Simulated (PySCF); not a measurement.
C₄H₈Ge.
SMILES: `C=C1[CH2][GeH2][CH2]1`

The closed-shell ground state was solved at several levels (PySCF, density fitting, gas phase). Isolated species at its PBE0-D3(BJ)/def2-SVP geometry (one conformer only). The calculation is non-relativistic and has no spin–orbit coupling, an omission that weighs most on germanium.

| level | basis functions | total energy (Eh) | HOMO (eV) | LUMO (eV) | gap (eV) | dipole (D) |
| --- | --- | --- | --- | --- | --- | --- |
| B97-D/pcSseg-1 | 149 | -2234.8779 | -5.71 | -0.71 | 5.00 | 0.49 |
| PBE/pcSseg-1 | 149 | -2233.4279 | -5.77 | -0.80 | 4.97 | 0.52 |
| B97-2/pcSseg-1 | 149 | -2234.4387 | -6.60 | 0.12 | 6.72 | 0.56 |
| PBE0/pcSseg-0 | 77 | -2231.0042 | -6.92 | 0.33 | 7.25 | 0.56 |
| PBE0/6-31G* | 104 | -2233.4428 | -6.57 | 0.62 | 7.19 | 0.45 |
| PBE0/STO-3G | 46 | -2207.9965 | -4.66 | 4.01 | 8.67 | 1.13 |
| PBE0/6-31G | 79 | -2233.3455 | -6.60 | 0.63 | 7.23 | 0.48 |
| wB97X-D/pcSseg-1 | 149 | -2233.9675 | -8.65 | 1.95 | 10.60 | 0.64 |
| PBE0/pcSseg-1 | 149 | -2233.4947 | -6.84 | 0.17 | 7.01 | 0.58 |
| BP86/pcSseg-1 | 149 | -2234.2303 | -5.87 | -0.89 | 4.98 | 0.50 |
| mPW1PW91/pcSseg-1 | 149 | -2234.0864 | -6.86 | 0.16 | 7.02 | 0.58 |
| OPBE/pcSseg-1 | 149 | -2234.4847 | -5.73 | -0.70 | 5.03 | 0.53 |
| PBE0/cc-pVTZ | 275 | -2233.8259 | -6.79 | 0.19 | 6.98 | 0.54 |

Task: What might PBE0/pcSseg-2 (319 basis functions) give for the same quantities?

Result: Total energy -2233.8315 Eh, HOMO -6.83 eV, LUMO 0.03 eV, gap 6.86 eV, dipole 0.56 D.

Task: How much does the basis alone move the frontier levels among the 7 PBE0 rows (the withheld one included)?

Result: The HOMO by 2.26 eV and the LUMO by 3.98 eV. By rising basis size (HOMO, LUMO in eV): STO-3G -4.66, 4.01; pcSseg-0 -6.92, 0.33; 6-31G -6.60, 0.63; 6-31G* -6.57, 0.62; pcSseg-1 -6.84, 0.17; cc-pVTZ -6.79, 0.19; pcSseg-2 -6.83, 0.03.

Task: In the pcSseg-1 basis, how does the gap go with the fixed share of exact exchange?

Result: PBE (0 %) 4.97 eV; BP86 (0 %) 4.98 eV; B97-D (0 %) 5.00 eV; OPBE (0 %) 5.03 eV; B97-2 (21 %) 6.72 eV; PBE0 (25 %) 7.01 eV; mPW1PW91 (25 %) 7.02 eV. Each rise in the share widens the gap here.

Task: How far do the dipole and the HOMO energy spread over the levels?

Result: The dipole runs from 0.45 to 1.13 D (mean 0.58 D) and the HOMO from -8.65 to -4.66 eV.

The pairwise dispersion term of B97-D and wB97X-D wasn't added to the energies; at a given geometry it leaves orbitals and properties as they are.

Run times: 14 timed runs behind this (inputs of 13 atoms) needed 4 to 49 s of wall time each (median 15 s), on one thread of Arm Neoverse V1. Of these: PBE0/STO-3G NMR shielding, 4 s; PBE0/6-31G* NMR shielding, 9.6 s; PBE0/pcSseg-1 NMR shielding, 13 s; B97-D/pcSseg-1 NMR shielding, 22 s; PBE/pcSseg-1 NMR shielding, 23 s; PBE0/pcSseg-2 NMR shielding, 49 s. Each time covers all that its run computed. The hosts were shared, so the times are rough.
